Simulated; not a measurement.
Several starts with the same atoms were relaxed. [W(O)2(OH)2]+. Multiplicity 2 throughout.

Start A:

```xyz
7

W      0.4522     0.0306     0.0414
O      1.5669     0.8271    -0.9568
O      1.2499    -0.7712     1.3041
O     -0.5015    -1.2128    -0.9697
H     -0.7518    -1.9582    -1.5329
O     -0.7445     1.2659     0.7592
H     -1.2712     1.8187     1.3547
```
Charge +1, spin multiplicity 2.

Calculation: PBE0/def2-TZVP with def2 ECPs, unrestricted.

```csv
,start,first stationary point,final structure,"point group; torsions O4-W1-O6-H7, O6-W1-O4-H5 (°)",ΔE (kcal/mol)
A,"torsions set: O4-W1-O6-H7 = 120 deg, O6-W1-O4-H5 = 180 deg",minimum,same bonds,"Cs; 137, -137",0.0
B,flat 2D drawing taken as the geometry,"saddle of order 2 (C2v; mode on O/H; against the end: O–W 1.72/1.79/1.86 against 1.68/1.81/1.83 Å; sorted bond angles differing by up to 68°, perhaps another electronic state)",same bonds,"Cs; 137, -137",0.0
C,reference geometry (rough parent molecule geometry),minimum,same bonds,"Cs; 137, -137",0.0
D,"torsions set: O4-W1-O6-H7 = -60 deg, O6-W1-O4-H5 = 90 deg",minimum,same bonds,"Cs; -137, 137",0.0
E,"torsions set: O4-W1-O6-H7 = 90 deg, O6-W1-O4-H5 = 60 deg",minimum,same bonds,"Cs; 137, -137",0.0
F,"torsions set: O4-W1-O6-H7 = -60 deg, O6-W1-O4-H5 = 120 deg",minimum,same bonds,"Cs; -137, 137",0.0
G,"torsions set: O4-W1-O6-H7 = 0 deg, O6-W1-O4-H5 = -60 deg",minimum,same bonds,"Cs; 137, -138",0.0
```

A symmetric start tends to keep its symmetry and may stop on a saddle point; such points were followed down their imaginary modes. ΔE is the electronic energy of the final structure above the lowest one found. Bonds are judged by distance (1.2 times the sum of covalent radii, 1.32 for bridging hydrogen, 1.5 where pieces are held stiffly; atoms across a flat four-ring of two O, N, S or halogen bridges, and doubly bridged s-block atoms, are not joined). These are local relaxations, not a global search.
Spin–orbit coupling is left out, which matters for heavy atoms. The multiplicity was held at 2; other spin states were not compared, and one may lie lower.
